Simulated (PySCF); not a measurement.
# NMR parameters of ZrCpF3

ZrCpF3, C5H5F3Zr, point group C1.

Bonds: Zr1-C2 2.517 Å, Zr1-C3 2.523 Å, Zr1-C4 2.519 Å, Zr1-C5 2.520 Å, Zr1-C6 2.521 Å, Zr1-F12 1.913 Å, Zr1-F13 1.914 Å, Zr1-F14 1.913 Å, C2-C3 1.417 Å, C2-C6 1.418 Å, C3-C4 1.415 Å, C4-C5 1.418 Å, C5-C6 1.415 Å. C2 carries H7; C3 carries H8; C4 carries H9; C5 carries H10; C6 carries H11.

GIAO calculations in PySCF on the PBE0-D3(BJ)/def2-SVP structure: isolated species, scalar relativity only through the core potential, equivalent atoms averaged; basis pcSseg-1 (def2-TZVP on Zr).

(1) Give the isotropic shieldings (ppm) with B3LYP, PBE0.

(2) And the chemical shifts, against references computed in the same way?

(3) Which part of the shielding of F12/F13/F14 depends on the functional?

Results:

(1) 
```csv
atoms,environment,B3LYP,PBE0
F12/F13/F14,fluorine bonded to Zr,40.4,49.6
C2/C3/C4/C5/C6,"carbon bonded to 2 C, Zr, H",57.3,63.2
H7/H8/H9/H10/H11,"hydrogen on a carbon bonded to 2 C, Zr",24.85,24.61
HOMO–LUMO gap (eV),–,6.45,6.94
```

(2) 
| atoms | nucleus, reference | B3LYP | PBE0 |
| --- | --- | --- | --- |
| F12/F13/F14 | ¹⁹F, CFCl3 | 131.5 | 127.6 |
| C2/C3/C4/C5/C6 | ¹³C, TMS | 122.0 | 121.2 |
| H7/H8/H9/H10/H11 | ¹H, TMS | 6.53 | 6.66 |

(3) Diamagnetic: B3LYP 473, PBE0 472 ppm; paramagnetic: B3LYP -433, PBE0 -423 ppm. The diamagnetic part, set mainly by inner electrons, hardly moves; the paramagnetic part goes with low-lying magnetically allowed excitations and carries the spread.

Zr is described by an effective core potential, so it has no shielding of its own here; spin–orbit effects on the atoms bonded to it, which can be large, are absent, and the values of these neighbours are rough. Unscaled 19F shifts against computed CFCl3 carry errors that often reach 10 to 50 ppm.

Wall-clock times with 14 atoms in the input: B3LYP/pcSseg-1 Zr:def2-TZVP NMR shielding, 53 s; PBE0/pcSseg-1 Zr:def2-TZVP NMR shielding, 58 s. They ran on one thread of Arm Neoverse V1. The times give a sense of scale, and aren't a controlled comparison. The hosts were shared with other jobs, which can slow a run.
